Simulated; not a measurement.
Species: Br XI. Configuration: [Ar] 3d6 4s1 (not the ground configuration).

All-electron calculation, scalar-relativistic Kohn-Sham, BP86, spin-unpolarised, spherical densities, point nucleus. Program: a radial shooting solver on a logarithmic mesh with Libxc functionals.

Energy parts (Ry):
part                        energy
total                  -5128.22426
kinetic                 5242.15487
electron-nucleus      -11903.30350
Hartree                 1701.31529
exchange-correlation    -168.39091

Orbitals (lengths in bohr, moments of r in powers of bohr; r(90%) holds 90 % of the orbital's charge):
orbital  occ.  eigenvalue (Ry)      <r>  r(90%)   <1/r>     <r^2>
1s          2        -998.3644  0.04275  0.0764   35.66  0.002461
2s          2        -146.7832   0.1893   0.292   7.907   0.04222
2p          6        -131.7705   0.1652   0.269   7.736   0.03338
3s          2        -34.80878   0.5276   0.778   2.721    0.3183
3p          6        -29.99740   0.5302   0.799   2.593    0.3263
3d          6        -22.18907   0.5128   0.814   2.390    0.3138
4s          1        -13.39223    1.198    1.70   1.155     1.610
4p          0        -11.85581    1.261    1.81   1.084     1.792
4d          0         -9.47868    1.376    2.01  0.9662     2.158
4f          0         -7.27672    1.486    2.20  0.7760     2.497
5s          0         -7.09387    2.179    3.04  0.6395     5.303

The highest occupied level is 4s at -182.21 eV. The density falls to 0.001 e/bohr^3 at r = 2.18 bohr.

The calculation behind this took 0.09 s on one thread (processor not recorded).
